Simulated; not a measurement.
Diborane mono Et (C2H10B2), relaxed as a singlet with RKS PBE-D4/def2-SVP, starting from the GFN2-xTB geometry. Force threshold 0.02 eV/Å.

Start:

```xyz
14

B    -0.1425    1.0547   -0.0923
C     0.0390    0.1345    1.2088
C     0.2205   -1.3625    0.9530
H    -0.2869    2.2079    0.0936
H    -1.0809    0.5979   -0.9124
B    -0.1404    0.4496   -1.8036
H    -0.0030   -0.6819   -2.0840
H    -0.2854    1.2160   -2.6814
H     0.8061    0.8493   -1.0001
H    -0.8238    0.2674    1.8691
H     0.8980    0.4899    1.7865
H     1.1060   -1.5451    0.3473
H     0.3331   -1.9072    1.8897
H    -0.6399   -1.7704    0.4259
```

Q: Estimate the energy that the relaxation releases and the steps that it takes.

A: 0.17 eV, in 5 steps; 5.5 s on 4 threads of Arm Neoverse V2 on a shared host. No frequencies were taken in this run, so the end may be a saddle point.

Q: Does the start keep its bonding and symmetry?

A: By distances, no bond broke or formed. The bond that changes most is B1–H4, from 1.18 to 1.22 Å (atoms count from 1). Point group Cs at the start, Cs at the end, both within 0.05 Å.

Q: Predict the relaxed structure.

A: 
```xyz
14

B    -0.141    1.049   -0.087
C     0.040    0.115    1.179
C     0.225   -1.389    0.958
H    -0.293    2.248    0.049
H    -1.129    0.613   -0.915
B    -0.142    0.467   -1.779
H     0.002   -0.713   -2.016
H    -0.290    1.278   -2.667
H     0.847    0.874   -1.006
H    -0.836    0.306    1.843
H     0.895    0.531    1.761
H     1.122   -1.605    0.341
H     0.341   -1.940    1.914
H    -0.640   -1.834    0.424
```
Bond lengths: 1 × B–C 1.58 Å; 1 × C–C 1.53 Å; 1 × B–B 1.79 Å; 7 × B–H 1.21 to 1.36 Å; 5 × C–H 1.11 to 1.12 Å.
